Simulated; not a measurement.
`N[CH2][InH2]` + CH₃OH → `OC[CH2][InH2]` + NH₃ at 298.15 K and 1 bar (formal exchange of groups at a C–N bond).

Gas-phase electronic energies from the program, PBE0-D4/def2-TZVP geometries. CCSD(T)/CBS adds triple-zeta CCSD(T) − MP2 to the extrapolated MP2 energy (def2 sets, frozen cores). This one scheme is used for every species. def2 core potentials past Kr. For In outer-core shells are correlated without core-valence functions, which leaves a few kJ/mol of doubt a bond. One conformer a species, not always the lowest. Close contacts that the SMILES don't draw, and that count in the energies: In···O 2.48 Å in `OC[CH2][InH2]`.

```csv
species,CCSD(T)/CBS energy (Eh),H − E (kJ/mol),S (J/(mol·K))
`N[CH2][InH2]`,-286.12674,188.8,324.3
CH₃OH,-115.61712,146.3,238.2
`OC[CH2][InH2]`,-345.27060,234.2,338.5
NH₃,-56.50880,100.5,192.4
```

H − E and S are ideal-gas, rigid-rotor, harmonic terms from PBE0-D4/def2-TZVP, for one conformer and one mirror image of each species. 1 Eh = 2625.50 kJ/mol, R = 8.31446 J/(mol·K).

Q: By hand: ΔE, ΔH, ΔS and ΔG.

A: ΔE = (-345.27060) + (-56.50880) − (-286.12674) − (-115.61712) = -0.03554 Eh = -93.3 kJ/mol. Δ(H − E) = 234.2 + 100.5 − 188.8 − 146.3 = -0.4, so ΔH = -93.7 kJ/mol. ΔS = 338.5 + 192.4 − 324.3 − 238.2 = -31.6 J/(mol·K). ΔG = -93.7 − 298.15 × (-31.6)/1000 = -84.3 kJ/mol.

Q: By hand: the equilibrium constant, and the temperature at which ΔG would vanish if ΔH and ΔS stayed fixed.

A: log₁₀ K = −ΔG/(RT ln 10) = 14.8. ΔG = 0 at ΔH/ΔS = 2965 K, far beyond where these terms or the molecules hold.

ΔH outweighs TΔS. A doubt of 5 kJ/mol in ΔE shifts log₁₀ K by 0.9 here. Other conformers and mirror images would add mixing entropy, several J/(mol·K) or more a flexible species. These are equilibria of isolated gas molecules and say nothing of rates. Largest T1 diagnostic: 0.013 (customary marks: 0.02 for closed shells, 0.045 for open ones).

Wall times of runs on species here (4 to 11 atoms): PBE0-D4/def2-TZVP relaxation (4 runs), 2.4 to 44 s each; PBE0-D4/def2-TZVP vibrational analysis (4 runs), 7.5 s to 2.3 min each. They ran on 2 to 4 threads of AMD EPYC 7R13 or Arm Neoverse V2 (where recorded). Some hosts were shared, so the times are rough. The program was a development build.
